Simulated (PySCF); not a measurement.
A mixed set of molecules. Level of theory: TDDFT CAM-B3LYP/def2-SVPD, vertical, gas phase, core orbitals frozen in the response (PySCF). Geometries: GFN2-xTB; one conformer of each isolated species. Triplets are in the Tamm–Dancoff approximation. 'Strongest' means the level of largest summed f among the lowest 8 singlets; it needn't be the same kind of state in each. Ions are computed without counter-ions or solvent.

**Question.** Rank by computed lowest singlet excitation energy, lowest first.
A. `O=C(F)c1ccsc1`
B. `N#Cc1ccc2[n-]nnc2c1`
C. `FC(F)(F)OCC`
D. `C[SiH2]C[SiH2]CCl`
E. `c1cc[s+]cc1`
F. `[SiH3]N[SiH2]O[SiH3]`
G. `CPCP(C)C`
H. `FC(F)([C@@H](O)C)F`

**Answer.** B (4.33 eV), E (4.97 eV), A (5.29 eV), G (6.27 eV), F (6.41 eV), D (6.81 eV), H (7.74 eV), C (9.10 eV).

| SMILES | S1 (eV) | f (S1) | α (au) | f (strongest) | LUMO (eV) | S1 mainly |
| --- | --- | --- | --- | --- | --- | --- |
| N#Cc1ccc2[n-]nnc2c1 | 4.33 | 0.062 | 114.1 | 0.60 | 3.35 | H→L (88%) |
| c1cc[s+]cc1 | 4.97 | 0.059 | 65.7 | 0.47 | -6.97 | H→L (88%) |
| O=C(F)c1ccsc1 | 5.29 | 0.027 | 77.6 | 0.30 | -0.86 | H→L (81%) |
| CPCP(C)C | 6.27 | 0.058 | 102.6 | 0.16 | 1.20 | H-1→L (77%) |
| [SiH3]N[SiH2]O[SiH3] | 6.41 | 0.007 | 86.2 | 0.03 | 0.80 | H→L (82%) |
| C[SiH2]C[SiH2]CCl | 6.81 | 0.018 | 102.0 | 0.04 | 1.03 | H→L+1 (41%) |
| C[C@H](O)C(F)(F)F | 7.74 | 0.005 | 45.2 | 0.05 | 1.00 | H→L (84%) |
| CCOC(F)(F)F | 9.10 | 0.001 | 45.4 | 0.06 | 1.17 | H→L (92%) |

H and L stand for HOMO and LUMO.

Mean S1 by what the SMILES shows (count): single bonds only 7.26 eV (5); an aromatic ring 4.86 eV (3).

- `N#Cc1ccc2[n-]nnc2c1`: Löwdin shares by element: HOMO nitrogen 40% or more, carbon 21% or more (atoms not listed hold the other 39%); LUMO carbon 34% or more, nitrogen 20% or more (atoms not listed hold the other 45%).
- `c1cc[s+]cc1`: Löwdin shares by element: HOMO carbon 84% or more (atoms not listed hold the other 16%); LUMO carbon 56% or more, sulfur 25% (atoms not listed hold the other 19%).
- `O=C(F)c1ccsc1`: Löwdin shares by element: HOMO carbon 85% or more (atoms not listed hold the other 15%); LUMO carbon 41% or more, sulfur 17%, oxygen 16% (atoms not listed hold the other 26%).
- `CPCP(C)C`: Löwdin shares by element: HOMO phosphorus 59% or more, carbon 29% or more; LUMO carbon 30% or more, phosphorus 18% or more, hydrogen 8% or more (atoms not listed hold the other 44%).
- `[SiH3]N[SiH2]O[SiH3]`: Löwdin shares by element: HOMO nitrogen 53%, silicon 20% or more, hydrogen 7% or more (atoms not listed hold the other 19%); LUMO silicon 52%, hydrogen 9% or more (atoms not listed hold the other 39%).
- `C[SiH2]C[SiH2]CCl`: Löwdin shares by element: HOMO chlorine 53%, carbon 20% or more, silicon 11% or more (atoms not listed hold the other 16%); LUMO silicon 22% or more, chlorine 19%, carbon 12% or more, hydrogen 9% or more (atoms not listed hold the other 38%).
- `C[C@H](O)C(F)(F)F`: Löwdin shares by element: HOMO oxygen 60%, carbon 21% or more, hydrogen 7% or more; LUMO oxygen 25%, hydrogen 14% or more, carbon 12% or more, fluorine 9% or more (atoms not listed hold the other 39%).
- `CCOC(F)(F)F`: Löwdin shares by element: HOMO oxygen 46%, carbon 18% or more, hydrogen 17% or more (atoms not listed hold the other 19%); LUMO carbon 43% or more, hydrogen 18% or more (atoms not listed hold the other 39%).

Timing: 8 timed runs behind this (TDDFT CAM-B3LYP/def2-SVPD; inputs of 11 to 18 atoms) needed 18 s to 2.6 min of wall time each (median 62 s), on one thread of Arm Neoverse N1 or Arm Neoverse V1 (where recorded). Some hosts were shared, so the times are rough.
